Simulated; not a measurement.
Reaction (cleavage of the Si–Ge bond): `[CH3][GeH]([F])[SiH2]F` + CH₃NH₂ → `CN[SiH2]F` + `[CH3][GeH2][F]`

Computed with an electronic-structure code on PBE0-D4/def2-TZVP structures; ΔE is electronic, products minus reactants. CCSD(T)/CBS adds triple-zeta CCSD(T) − MP2 to the extrapolated MP2 energy (def2 sets, frozen cores). DFT in def2-TZVPP. B3LYP here is the variant with VWN-RPA as its local correlation; programs differ in this. For Ge outer-core shells are correlated without core-valence functions, which leaves a few kJ/mol of doubt a bond. Scalar relativity is left out up to krypton. Each species was taken in one conformer, which may not be the lowest.

| level | ΔE (kcal/mol) | difference from CCSD(T)/CBS |
| --- | --- | --- |
| PBE-D4 | -14.1 | 4.0 |
| r2SCAN-D4 | -17.1 | 1.0 |
| PBE0-D4 | -15.6 | 2.5 |
| B3LYP-D4 | -17.1 | 1.0 |
| ωB97X-V | -17.8 | 0.3 |
| ωB97M-V | -18.6 | -0.5 |
| B2PLYP | -18.5 | -0.4 |
| PBE | -14.2 | 3.9 |
| r2SCAN | -17.2 | 0.9 |
| PBE0 | -15.7 | 2.4 |
| B3LYP | -17.2 | 0.9 |
| HF/def2-TZVPP | -20.8 | -2.7 |
| MP2/def2-TZVPP | -19.9 | -1.8 |
| SCS-MP2/def2-TZVPP | -19.8 | -1.7 |
| CCSD/def2-TZVPP | -18.6 | -0.5 |
| CCSD(T)/def2-TZVPP | -18.4 | -0.3 |
| HF/def2-QZVPP | -21.1 | -3.0 |
| MP2/def2-QZVPP | -19.8 | -1.7 |
| SCS-MP2/def2-QZVPP | -19.9 | -1.8 |
| HF/CBS(def2) | -21.2 | -3.1 |
| MP2/CBS(def2) | -19.6 | -1.5 |
| CCSD/CBS(def2) | -18.3 | -0.2 |
| CCSD(T)/CBS | -18.1 | 0 |

Largest T1 diagnostic among the species: 0.012.

From PBE to PBE0 (25 % exact exchange), in def2-TZVPP and without D4, ΔE moves by −1.5 kcal/mol. In def2-TZVPP, CCSD(T) changes the Hartree–Fock value by +2.4 kcal/mol (the triples alone add +0.3 kcal/mol) and MP2 changes it by +0.9 kcal/mol.

CCSD(T)/CBS has its own doubt, a few kJ/mol and more with outer-core shells, so smaller differences from it don't rank the levels.

Wall-clock times of runs on species here (7 to 11 atoms): PBE-D4/def2-TZVPP single point (4 runs), 1.1 to 3.9 s each; r2SCAN-D4/def2-TZVPP single point (4 runs), 2.1 to 7.5 s each; B97M-V/def2-TZVPP single point (3 runs), 3.6 to 9 s each; wB97X-V/def2-TZVPP single point (4 runs), 3.4 to 13 s each; wB97M-V/def2-TZVPP single point (4 runs), 4.1 to 18 s each; PBE0-D4/def2-TZVP vibrational analysis (3 runs), 25 s to 3.2 min each. They ran on 2 threads of AMD EPYC 7R13 (where recorded). Some hosts were shared, and the program was a development build.
